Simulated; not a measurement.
Question: The mean radii <r> (bohr) of the occupied orbitals of an atom or ion are listed with their occupations. Method: non-relativistic Kohn-Sham, LDA (Slater exchange, Perdew-Zunger correlation), spin-unpolarised, spherical densities, point nucleus; computed with a radial shooting solver on a logarithmic mesh with Libxc functionals.

| orbital | occ. | <r> |
|---|---|---|
| 1s | 2 | 0.01527 |
| 2s | 2 | 0.06374 |
| 2p | 6 | 0.05369 |
| 3s | 2 | 0.1578 |
| 3p | 6 | 0.1493 |
| 3d | 10 | 0.1290 |
| 4s | 2 | 0.3325 |
| 4p | 6 | 0.3306 |
| 4d | 10 | 0.3240 |
| 4f | 14 | 0.3056 |
| 5s | 2 | 0.6707 |
| 5p | 6 | 0.6941 |
| 5d | 10 | 0.7559 |
| 6s | 2 | 1.467 |
| 6p | 6 | 1.614 |
| 5f | 9 | 0.9847 |

Name the element and its charge.

Answer: Z = 99, einsteinium, charge +4: Es4+ in [Rn] 5f9. The 1s radius gives Z: for a bare nucleus <r> = 1.5/Z, 0.01515 bohr for Z = 99, and screening makes it slightly larger (0.01527 here). The occupations add up to 95, and the charge is Z minus that.

Run time: the calculation behind this took 0.18 s of wall time on one thread (processor not recorded).
